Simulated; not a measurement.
Series: H-ended zinc-blende GaSb [110] rods of face-fused cages. Gas-phase values, no solvent. Each species was relaxed from one start; no search for lower structures was made at this level. In the def2 sets, heavy atoms carry core potentials.

Level of theory: the program with PBE-D3(BJ)/def2-SVP. All candidates: neutral, multiplicity 1.

* **HOMO**: -4.98 eV
* **vertical ionisation energy (Delta-SCF)**: 6.27 eV
* **LUMO**: -3.36 eV

Q: Which member has these values?
A. Ga11Sb11H28 rod of 4 cages
B. Ga7Sb7H20 rod of 2 cages
C. Ga15Sb15H36 rod of 6 cages

A: C, Ga15Sb15H36 rod of 6 cages. The others give Ga7Sb7H20 rod of 2 cages: -5.79 eV, 7.49 eV, -2.50 eV; Ga11Sb11H28 rod of 4 cages: -5.29 eV, 6.73 eV, -2.98 eV
